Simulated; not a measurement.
The gradient vanishes at this geometry of [TiH2Cl]+ (point group C2v).

```xyz
4

Ti    -0.1342     0.0000     0.0000
H     -0.9241     0.0000     1.4747
H     -0.9241     0.0000    -1.4747
Cl     1.9823     0.0000     0.0000
```
Charge +1, spin multiplicity 1.

Task: Is this stationary point a minimum or a saddle point for PBE-D3(BJ)/def2-TZVP, restricted? Give the evidence from the Hessian.

Result: First-order saddle, 516i cm⁻¹. Vibrational wavenumbers (cm⁻¹): 516i, 383, 499, 827, 1770, 1776. The lowest imaginary mode moves mainly H2, H3. Stepping along it and relaxing lowers the energy by 42.7 kJ/mol: the bonds are kept, in a shape that is pyramidal, angles summing to 296° (that point against this one: sorted bond angles differing by up to 23°), and the point group is then Cs (minimum). The finite-difference Hessian keeps the D3 coordination weights fixed.
